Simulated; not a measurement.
Input file:

```yaml
crystal:
  periodic: [false, false, false]
  atoms:
    - { symbol: B, position_ang: [0.0, 0.0, 0.0] }
    - { symbol: Cl, position_ang: [0.0, 0.0, 2.21] }
    - { symbol: "N", position_ang: [1.3423, 0.0, -0.775] }
    - { symbol: H, position_ang: [1.8089, -0.9179, -1.0268] }
    - { symbol: H, position_ang: [1.7937, 0.9179, -1.0532] }
    - { symbol: H, position_ang: [-1.0305, 0.0, -0.595] }
    - { symbol: Br, position_ang: [0.1049, 2.2181, 0.7379] }
    - { symbol: H, position_ang: [0.0612, 1.2949, 1.8904] }
basis:
  gaussian: { orbitals: def2-SVP }
hamiltonian:
  xc: pbe0
relax:
  f_tol: 0.15
  max_steps: 25
  restrain:
    - { distance: [0, 6], at: 3.24, k: 30.0 }
    - { distance: [7, 1], at: 2.57, k: 30.0 }
    - { distance: [0, 1], at: 1.86, k: 30.0 }
    - { distance: [7, 6], at: 1.55, k: 30.0 }
```

Command:

```bash
$ dft run input.yaml --threads 2 --pin off --max-ram 3072MiB --backend cpu --events-out ev --progress --plain --runs-dir out
```

Hardware: 2 threads of Arm Neoverse V2 (shared host).

Task: Roughly how long does this run take, and how much memory?

Result: 30 s, with a peak of 0.22 GiB, for 11 ionic steps.
